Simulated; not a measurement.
Reactions of C₄H₉Cl₃Ge, SMILES `CC(C)[CH2][Ge]([Cl])([Cl])[Cl]`.

Program: an electronic-structure code. Geometries: PBE0-D4/def2-TZVP. ΔE: electronic, gas phase. CCSD(T)/CBS is the MP2 limit (def2-TZVPP, def2-QZVPP) plus CCSD(T) − MP2 in def2-TZVPP, frozen cores. This one scheme is used for every species, atoms too. For atomizations the MP2-based limit and the directly extrapolated one differ by several kJ/mol either way, and by 10 to 25 for some Ge, Se and Sn compounds, so smaller differences from it don't rank the levels. Functionals use def2-TZVPP. Open shells (•) are unrestricted, without spin–orbit coupling. Spin–orbit coupling would lower the free atoms: a little for C, Cl; clearly for Ge. def2 core potentials past Kr. Bonds to Ge, I are less sure, by a few kJ/mol each and by 10 to 20 or more in all where they break to atoms, as the def2 sets lack core-valence functions. Scalar relativity is left out up to krypton. One conformer a species, not always the lowest.

| reaction | CCSD(T)/CBS(def2) (kJ/mol) |
| --- | --- |
| `CC(C)[CH2][Ge]([Cl])([Cl])[Cl]` + HI → `[Cl][Ge]([Cl])([Cl])[I]` + `CC(C)C` | -61 |
| `CC(C)[CH2][Ge]([Cl])([Cl])[Cl]` → `[Cl][GeH]([Cl])[Cl]` + isobutene | 143 |
| `CC(C)[CH2][Ge]([Cl])([Cl])[Cl]` + `OCC(F)(F)F` → `FC(F)(F)C[O][Ge]([Cl])([Cl])[Cl]` + `CC(C)C` | -15 |
| `CC(C)[CH2][Ge]([Cl])([Cl])[Cl]` + `NB(O)F` → `CC(C)OB(N)F` + `[CH3][Ge]([Cl])([Cl])[Cl]` | 26 |
| `CC(C)[CH2][Ge]([Cl])([Cl])[Cl]` + H₂ → `[Cl][GeH]([Cl])[Cl]` + `CC(C)C` | -5 |
| `CC(C)[CH2][Ge]([Cl])([Cl])[Cl]` + HCl → germanium tetrachloride + `CC(C)C` | ? |
| `CC(C)[CH2][Ge]([Cl])([Cl])[Cl]` + `[NH2][Ge]([Cl])([Cl])[Cl]` → `CC(C)[NH][Ge]([Cl])([Cl])[Cl]` + `[CH3][Ge]([Cl])([Cl])[Cl]` | ? |
| `CC(C)[CH2][Ge]([Cl])([Cl])[Cl]` → `[Cl][Ge][Cl]` + `CC(C)CCl` | 181 |
| `CC(C)[CH2][Ge]([Cl])([Cl])[Cl]` + H₂O → `[OH][Ge]([Cl])([Cl])[Cl]` + `CC(C)C` | -17 |
| `CC(C)[CH2][Ge]([Cl])([Cl])[Cl]` → 4 C• + 3 Cl• + Ge• + 9 H• | ? |

**Question.** Fill in the missing values. (An estimate is asked.)

**Answer.** Computed: `CC(C)[CH2][Ge]([Cl])([Cl])[Cl]` + HCl → germanium tetrachloride + `CC(C)C`: -45.9 kJ/mol; `CC(C)[CH2][Ge]([Cl])([Cl])[Cl]` + `[NH2][Ge]([Cl])([Cl])[Cl]` → `CC(C)[NH][Ge]([Cl])([Cl])[Cl]` + `[CH3][Ge]([Cl])([Cl])[Cl]`: +18.3 kJ/mol; `CC(C)[CH2][Ge]([Cl])([Cl])[Cl]` → 4 C• + 3 Cl• + Ge• + 9 H•: +6357.5 kJ/mol.

Largest T1 diagnostic: 0.013, for `[Cl][Ge][Cl]`.

Wall-clock times of runs on species here (2 to 17 atoms): CCSD(T)/def2-QZVPP single point (6 runs), 0.15 to 16 s each on 2 to 4 threads, plus one NVIDIA H100 GPU for one of the runs; MP2/def2-QZVPP single point (14 runs), 4.8 to 47 s each on 2 to 5 threads, plus one NVIDIA H100 GPU for 4 of the runs; PBE0-D4/def2-TZVP relaxation (20 runs), 0.15 to 54 s each on 2 to 5 threads, plus one NVIDIA H100 GPU for 4 of the runs; PBE0-D4/def2-TZVP vibrational analysis (19 runs), 0.15 s to 6.7 min each on 2 to 5 threads, plus one NVIDIA H100 GPU for 3 of the runs. They ran on various AMD EPYC, Arm Neoverse and Intel Xeon processors (where recorded). Some hosts and some GPUs were shared, and the program was a development build.
